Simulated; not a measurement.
CH7AlN2Sn, relaxed with RKS PBE-D4/def2-SVP from a rough embedded geometry. The force threshold is 0.03 eV/Å; the program also tests the step.

The species carries charge 0 and has multiplicity 1. Sn takes the def2 core potential. The bonds changed during the relaxation, so this is another structure than the one it started from.

Start:

```xyz
12

N    -0.728    2.222    1.322
Sn   -0.753    0.764   -0.089
C    -0.410   -1.166    0.663
N     0.940   -0.569    0.320
Al    1.551   -1.105   -1.394
H    -1.053    1.735    2.275
H    -1.511    2.872    1.123
H    -0.492    1.324   -1.719
H    -0.503   -1.326    1.745
H    -0.698   -2.041   -0.010
H     0.632   -2.029   -2.374
H     3.024   -0.681   -1.862
```

```
         step  energy (eV)  largest force (eV/Å)  largest move (Å)
            1  -16543.1411                 2.444             0.000
            2  -16543.5580                 1.148             0.193
            3  -16543.7479                 0.802             0.162
            4  -16543.9228                 0.761             0.194
            5  -16544.0805                 0.639             0.195
            6  -16544.2571                 0.483             0.195
            7  -16544.4807                 0.429             0.195
            8  -16544.7032                 0.323             0.195
            9  -16544.8296                 0.706             0.194
           10  -16545.0555                 0.850             0.195
           11  -16545.1934                 1.891             0.197
           12  -16545.4747                 1.131             0.200
           13  -16545.6487                 0.839             0.195
           14  -16545.7934                 0.522             0.200
           15  -16545.8564                 0.531             0.200
           16  -16545.8851                 0.919             0.195
           17  -16545.9369                 0.225             0.200
18 (rejected)  -16545.9114                 0.415             0.094
           19  -16545.9443                 0.154             0.047
20 (rejected)  -16545.9439                 0.195             0.067
           21  -16545.9496                 0.056             0.033
           22  -16545.9507                 0.025             0.050
```

End:

```xyz
12

N    -0.422    2.189    0.866
Sn   -1.567    1.005   -0.378
C    -0.497   -1.850    0.818
N    -0.279   -0.903   -0.002
Al    1.005   -0.396   -1.358
H     0.553    2.011    1.127
H    -0.879    2.797    1.551
H    -0.067    0.920   -1.759
H    -1.374   -1.850    1.508
H     0.176   -2.736    0.899
H     1.032   -1.408   -2.602
H     2.319    0.221   -0.670
```

It took 48 s on 2 threads of an AMD EPYC 7R13 on a shared host, with 0.2 GiB of host memory at the peak.
